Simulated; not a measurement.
Isomers of C2H5IOSi, relaxed with PBE0-D4/def2-TZVP; electronic energies, one conformer each and not always the lowest. Functionals use def2-TZVPP; CBS adds triple-zeta CCSD(T) − MP2 to the MP2 limit of def2-TZVPP and def2-QZVPP.

Elements past krypton have def2 core potentials. Outer-core shells of I are correlated without core-valence functions. Spin–orbit coupling is left out.

(1) Order them by energy at frozen-core CCSD(T)/CBS, lowest first. (An estimate is asked.)
A. `OC1(I)C[SiH2]1`
B. `C[Si@H]1O[C@@H]1I`
C. `[SiH3][C@H]1O[C@@H]1I`
D. `IC1C[SiH2]O1`

(2) How do B3LYP-D4, B2PLYP, HF/CBS(def2), ωB97M-V place them (kcal/mol, against `IC1C[SiH2]O1`)? (Best estimate.)

Results:

(1) D (0.0 kcal/mol), B (9.8 kcal/mol), A (41.5 kcal/mol), C (46.4 kcal/mol).

(2) The program gave:
```csv
isomer,B3LYP-D4,B2PLYP,HF/CBS(def2),ωB97M-V
`OC1(I)C[SiH2]1`,40.8,41.9,47.9,41.2
`[SiH3][C@H]1O[C@@H]1I`,44.6,44.9,46.7,45.7
`C[Si@H]1O[C@@H]1I`,8.9,8.7,13.1,9.5
```

B3LYP here is the variant with VWN-RPA as its local correlation; programs differ in this.

Wall times of runs on species here (10 atoms): PBE0-D4/def2-TZVPP single point (4 runs), 1.2 to 4 s each; CCSD(T)/def2-TZVPP single point (4 runs), 74 s to 5.3 min each. They ran on 4 threads of various AMD EPYC and Arm Neoverse processors. The hosts were shared, and the program was a development build.
